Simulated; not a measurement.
Reactions of `C[SiH](Cl)Cl`.

Program: an electronic-structure code. Geometries: PBE0-D4/def2-TZVP. ΔE: electronic, gas phase. CBS: MP2 limit from def2 TZ/QZ plus the TZ coupled-cluster correction, frozen cores. This one scheme is used for every species. Functionals use def2-TZVPP. For Ga, Ge outer-core shells are correlated without core-valence functions, which leaves a few kJ/mol of doubt a bond. Scalar relativity is left out up to krypton. One conformer a species, not always the lowest.

```
                                                                           reaction  CCSD(T)/CBS(def2) (kJ/mol)
  `C[SiH](Cl)Cl` + `[NH2][Al]1[CH2][CH2]1` → `C[SiH](N)Cl` + `[Cl][Al]1[CH2][CH2]1`                         -32
                    `C[SiH](Cl)Cl` + `C[O][Ge][OH]` → `C[O][Ge][O]C` + `Cl[SiH2]Cl`                         114
            `C[SiH](Cl)Cl` + `B[S][GaH][SiH3]` → `BS[SiH](C)Cl` + `[SiH3][GaH][Cl]`                           7
`C[SiH](Cl)Cl` + `C[SiH]([AlH2])O[SiH3]` → `[SiH3]O[SiH](Cl)Cl` + `C[SiH](C)[AlH2]`                         -10
    `C[SiH](Cl)Cl` + `O[SiH](O)N[SiH](F)F` → `F[SiH](F)N[SiH](Cl)Cl` + `C[SiH](O)O`                          15
          `C[SiH](Cl)Cl` + `C=C[SiH](Cl)C=C` → `C=C[SiH](Cl)/C=C\[SiH](Cl)Cl` + CH₄                           ?
            `C[SiH](Cl)Cl` + `C#CC[CH2][GeH3]` → `Cl[SiH](Cl)C[CH2][GeH3]` + `C#CC`                           9
  `C[SiH](Cl)Cl` + `N[SiH]([SiH3])[SiH3]` → `C[Si]([SiH3])(Cl)Cl` + `N[SiH2][SiH3]`                           ?
                      `C[SiH](Cl)Cl` + `N[SiH](O)O` → `O[SiH](O)N[SiH](Cl)Cl` + CH₄                           ?
                       `C[SiH](Cl)Cl` + `[OH][GeH3]` → `Cl[SiH](Cl)[O][GeH3]` + CH₄                        -128
```

(1) Fill in the missing values. (An estimate is asked.)

Largest T1 diagnostic: 0.015, for `C[O][Ge][OH]`.

Answers

(1) The program gave: `C[SiH](Cl)Cl` + `C=C[SiH](Cl)C=C` → `C=C[SiH](Cl)/C=C\[SiH](Cl)Cl` + CH₄: +6.0 kJ/mol; `C[SiH](Cl)Cl` + `N[SiH]([SiH3])[SiH3]` → `C[Si]([SiH3])(Cl)Cl` + `N[SiH2][SiH3]`: +3.3 kJ/mol; `C[SiH](Cl)Cl` + `N[SiH](O)O` → `O[SiH](O)N[SiH](Cl)Cl` + CH₄: -70.5 kJ/mol.

Wall-clock times of runs on species here (5 to 16 atoms): PBE0-D4/def2-TZVPP single point (29 runs), 0.25 to 21 s each on 2 to 4 threads, plus one NVIDIA H100 GPU for 7 of the runs; PBE0-D4/def2-TZVP vibrational analysis (21 runs), 1.7 s to 4.5 min each on 2 to 4 threads, plus one NVIDIA H100 GPU for 4 of the runs. They ran on various AMD EPYC, Arm Neoverse and Intel Xeon processors (where recorded). Some hosts and some GPUs were shared with other jobs. The program was a development build.
